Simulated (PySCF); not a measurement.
## Peak assignment

Numbering as in the mapped SMILES `[CH3:1][P:2]([CH3:3])[c:4]1[cH:5][cH:6][cH:7][cH:8][cH:9]1`; H(Xn) means a hydrogen on atom n.

[PySCF 2.14.0 with density-fitted response routines: geometry from PBE0-D3(BJ)/def2-SVP; shielding tensors at HF/pcSseg-1 (GIAO); a single conformation; non-relativistic; no solvent model; fast rotation and ring inversion assumed for equivalent nuclei]

Scale: TMS for 13C, 1H (reference shieldings calculated alike).

(1) Assign these signals to the numbered atoms. 13C{1H} NMR (computed): δ 150.0, 138.3, 135.8, 135.4, 15.6.

(2) Assign these signals to the numbered atoms. 1H NMR (400 MHz, computed): δ 7.51 (m, 2H), 7.50 (m, 2H), 7.44 (m, 1H), 1.19 (m, 6H).

## Answers

(1) 
| δ (ppm) | atoms | environment | reason |
| --- | --- | --- | --- |
| 150.0 | C4 | substituted aromatic carbon | – |
| 138.3 | C5/C9 | aromatic CH | the aromatic region |
| 135.8 | C6/C8 | aromatic CH | – |
| 135.4 | C7 | aromatic CH | – |
| 15.6 | C1/C3 | methyl carbon bonded to P | – |

C6/C8 and C7 lie closer than the usual error of such a calculation, so a measured spectrum could show them in the other order.

(2) 
7.51 → H(C6)/H(C8), hydrogen on an aromatic CH: aromatic region
7.50 → H(C5)/H(C9), hydrogen on an aromatic CH
7.44 → H(C7), hydrogen on an aromatic CH
1.19 → H(C1)/H(C3), hydrogen on a methyl carbon bonded to P

H(C6)/H(C8) and H(C5)/H(C9); H(C5)/H(C9) and H(C7) lie closer than the usual error of such a calculation, so a measured spectrum could show them in the other order.

Splittings by 31P in the carbon and heteronuclear signals aren't shown, as no couplings were computed. Shifts are as computed. Against solution values, carbons near 30 ppm lie about -0 ppm off and those near 130 ppm about +7 ppm (rms about the fit 1.9 ppm; single classes can miss by 10 ppm). Of 1328 compounds with measured shifts, 309 miss one by over three times the rms of a fit or turn the order of signals round; such compounds aren't used in these exercises. Signals without a measured value on file couldn't be tested in this way. Multiplicities follow the n + 1 count of equivalent neighbours, as no J values were calculated; m marks all less simple cases, F and P coupling included.

Run time: the HF/pcSseg-1 NMR shielding run behind this (20 atoms in its input) took 19 s (wall time) on one thread of Arm Neoverse V1, with a peak memory of 0.96 GiB. The host was shared with other jobs, which can slow a run.
